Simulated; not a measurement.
Species: Cu I. Configuration: [Ar] 3d10 4s1.

Method: scalar-relativistic Kohn-Sham, exchange-only r2SCAN, spin-polarised, spherical densities, finite nucleus; open shells are filled with parallel spins first; meta-GGA in the generalised Kohn-Sham scheme; Fermi nuclear charge, rms radius 3.8823 fm; computed with a radial shooting solver on a logarithmic mesh with Libxc functionals.

Energy parts (eV):
part                   energy
total              -45000.648
kinetic             45703.982
electron-nucleus  -108432.536
Hartree             19535.068
exchange            -1807.162

Orbitals (lengths in bohr, moments of r in powers of bohr; r(90%) holds 90 % of the orbital's charge):
orbital	occ.	eigenvalue (eV)	r(90%)
1s up	1	-8878.766	0.0931
1s down	1	-8878.739	0.0931
2s down	1	-1072.602	0.363
2s up	1	-1072.480	0.363
2p down	3	-923.6002	0.337
2p up	3	-923.5156	0.337
3s down	1	-118.3482	1.07
3s up	1	-118.1608	1.07
3p down	3	-73.9129	1.16
3p up	3	-73.7482	1.16
4s up	1	-4.7131	4.62
3d up	5	-4.1161	1.97
3d down	5	-3.9717	1.83
4s down	0	-2.5139	5.01

The highest occupied level is 3d down at -3.972 eV. The spin density at the nucleus is 6.332 e/bohr^3 (1s 0.083, 2s 0.202, 3s -0.136, 4s 6.183).

The run behind this needed 0.23 s (wall time) on one thread (processor not recorded).
